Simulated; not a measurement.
Rf38+, 66 electrons, occupied as [Kr] 4d10 4f14 5s2 5p(1/2: 1, 3/2: 3) (not the ground configuration).

Method: Dirac Kohn-Sham, relativistic LDA (MacDonald-Vosko exchange, VWN5 correlation), spin-unpolarised, spherical densities, finite nucleus; Fermi nuclear charge, rms radius 5.95 fm (estimated from 0.836 A^(1/3) + 0.57 fm); computed with a radial shooting solver on a logarithmic mesh with Libxc functionals.

Energy parts (hartree):
| part | energy |
|---|---|
| total | -37874.0957 |
| kinetic | 50150.7317 |
| electron-nucleus | -98101.8483 |
| Hartree | 10499.9279 |
| exchange-correlation | -422.9070 |

Orbitals (lengths in bohr, moments of r in powers of bohr; r(max) is where P^2 peaks):
| orbital | occ. | eigenvalue (hartree) | r(max) |
|---|---|---|---|
| 1s1/2 | 2 | -5772.915 | 0.006404 |
| 2s1/2 | 2 | -1171.711 | 0.04001 |
| 2p1/2 | 2 | -1138.530 | 0.02732 |
| 2p3/2 | 4 | -878.9288 | 0.03791 |
| 3s1/2 | 2 | -341.5752 | 0.1138 |
| 3p1/2 | 2 | -325.9829 | 0.1043 |
| 3p3/2 | 4 | -263.9483 | 0.1249 |
| 3d3/2 | 4 | -239.7145 | 0.09487 |
| 3d5/2 | 6 | -228.0714 | 0.1001 |
| 4s1/2 | 2 | -125.4712 | 0.2507 |
| 4p1/2 | 2 | -118.0758 | 0.2452 |
| 4p3/2 | 4 | -100.5026 | 0.2830 |
| 4d3/2 | 4 | -88.92833 | 0.2684 |
| 4d5/2 | 6 | -85.81344 | 0.2785 |
| 4f5/2 | 6 | -70.59018 | 0.2284 |
| 4f7/2 | 8 | -69.67559 | 0.2327 |
| 5s1/2 | 2 | -60.62141 | 0.4895 |
| 5p1/2 | 1 | -57.27844 | 0.4938 |
| 5p3/2 | 3 | -51.37740 | 0.5543 |

The highest occupied level is 5p3/2 at -1398.1 eV. The density falls to 0.001 e/bohr^3 at r = 1.23 bohr. The electron density at the nucleus is 1.684e+07 e/bohr^3. Summed over all electrons, <r^2> = 5.084 bohr^2, which gives a Langevin (diamagnetic) susceptibility term of -4.03 x 10^-6 cm^3/mol.

Time and hardware: the run behind this needed 0.27 s of wall time on one thread (processor not recorded).
